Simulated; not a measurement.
Correlation energies from several functionals, in hartree. Species: Lr3+ [Rn] 5f14; Al3+ [Ne]; As3+ [Ar] 3d10 4s2; Si4+ [Ne]. All-electron calculation, non-relativistic Kohn-Sham, LDA (Slater exchange, Perdew-Wang correlation), spin-polarised, spherical densities, point nucleus. Program: a radial shooting solver on a logarithmic mesh with Libxc functionals. Every spin shell is full or empty, so the densities are truly spherical. Functionals are evaluated on that one density, not self-consistently.

| functional | Lr3+ | Al3+ | As3+ | Si4+ |
|---|---|---|---|---|
| PW92 | -10.979 | -0.84839 | -2.8163 | -0.87642 |
| VWN5 | -11.022 | -0.85277 | -2.8296 | -0.88095 |
| PZ | -10.993 | -0.84552 | -2.8131 | -0.87376 |
| Wigner | -5.4643 | -0.53207 | -1.6101 | -0.53529 |
| Chachiyo | -10.871 | -0.83330 | -2.7763 | -0.86163 |
| PBE | -6.6186 | -0.38221 | -1.4757 | -0.38940 |
| LYP | -5.6299 | -0.42105 | -1.4967 | -0.42887 |
| OP (B88) | -5.5639 | -0.42407 | -1.4461 | -0.43394 |
| revTPSS | -6.6588 | -0.39476 | -1.5011 | -0.40162 |
| B95 | -8.2991 | -0.45280 | -1.7975 | -0.46932 |
| Tao-Mo | -6.5026 | -0.34601 | -1.4114 | -0.35322 |

Cost: 4 timed runs behind this took 0.21 to 0.74 s of wall time each, on one thread (processor not recorded).
